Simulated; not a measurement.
Reaction (hydrogenolysis of a C–Ga bond): `CB[CH2][GaH2]` + H₂ → `CBC` + `[GaH3]`

Gas-phase electronic energies from the program, PBE0-D4/def2-TZVP geometries. CCSD(T)/CBS adds triple-zeta CCSD(T) − MP2 to the extrapolated MP2 energy (def2 sets, frozen cores). This one scheme is used for every species. DFT in def2-TZVPP. B3LYP here is the variant with VWN-RPA as its local correlation; programs differ in this. For Ga outer-core shells are correlated without core-valence functions, which leaves a few kJ/mol of doubt a bond. Scalar relativity is left out up to krypton. One conformer a species, not always the lowest.

`CB[CH2][GaH2]`:

Z-matrix (Å, degrees):
```
C
B 1 1.565
H 1 1.096 2 111.5
H 1 1.098 2 108.5 3 114.6
H 1 1.093 2 115.1 3 -124.4
C 2 1.527 1 123.4 3 126.4
H 2 1.206 1 117.9 3 -50.2
Ga 6 1.997 2 103.5 1 -87.7
H 6 1.095 2 114.9 1 23.5
H 6 1.091 2 116.4 1 158.2
H 8 1.570 6 119.0 2 79.4
H 8 1.569 6 119.5 2 -102.8
```

H₂:

```xyz
2

H    -0.347   -0.086   -0.106
H     0.347    0.086    0.106
```

`CBC`:

```xyz
10

C     0.476   -0.569   -1.166
B    -0.248   -0.469    0.210
C    -0.333    0.844    1.043
H    -0.325   -0.559   -1.922
H     1.000   -1.516   -1.319
H     1.142    0.266   -1.400
H    -0.768   -1.461    0.653
H    -1.281    0.970    1.572
H    -0.090    1.756    0.493
H     0.426    0.738    1.835
```

`[GaH3]`:

Z-matrix (Å, degrees):
```
Ga
H 1 1.568
H 1 1.568 2 120.0
H 1 1.568 2 120.0 3 -179.9
```

CCSD(T)/CBS gives +0.09 eV.

(1) Another level gave -0.05 eV. Which?
A. r2SCAN-D4/def2-TZVPP
B. MP2/def2-TZVPP
C. B3LYP/def2-TZVPP
D. PBE0/def2-TZVPP

Largest T1 diagnostic among the species: 0.013.

## Answers

(1) D. PBE0 -0.05, r2SCAN-D4 0.04, B3LYP -0.12, MP2/def2-TZVPP 0.14 eV.

From PBE to PBE0 (25 % exact exchange), in def2-TZVPP and without D4, ΔE moves by −0.05 eV. In def2-TZVPP, CCSD(T) changes the Hartree–Fock value by +0.39 eV (the triples alone add +0.07 eV) and MP2 changes it by +0.48 eV. The D4 term adds +0.12 eV with B3LYP and +0.07 eV with PBE0; it sums over pairs of atoms, weighted by their polarisabilities, and B3LYP, whose exchange is more repulsive, gets the larger term.

CCSD(T)/CBS has its own doubt, a few kJ/mol and more with outer-core shells, so smaller differences from it don't rank the levels.

Wall-clock times of runs on species here (2 to 12 atoms): PBE0-D4/def2-TZVPP single point (4 runs), 0.05 to 3 s each on 2 to 4 threads; r2SCAN-D4/def2-TZVPP single point (4 runs), 0.2 to 4.9 s each on 2 to 4 threads; PBE0-D4/def2-TZVP vibrational analysis (3 runs), 0.15 to 88 s each on 2 threads; PBE0-D4/def2-TZVP relaxation (4 runs), 0.15 to 67 s each on 2 to 4 threads; CCSD(T)/def2-TZVPP single point (4 runs), 0.1 s to 2.9 min each on 2 to 4 threads. The processor was Arm Neoverse V1 (where recorded). Some hosts were shared, and the program was a development build.
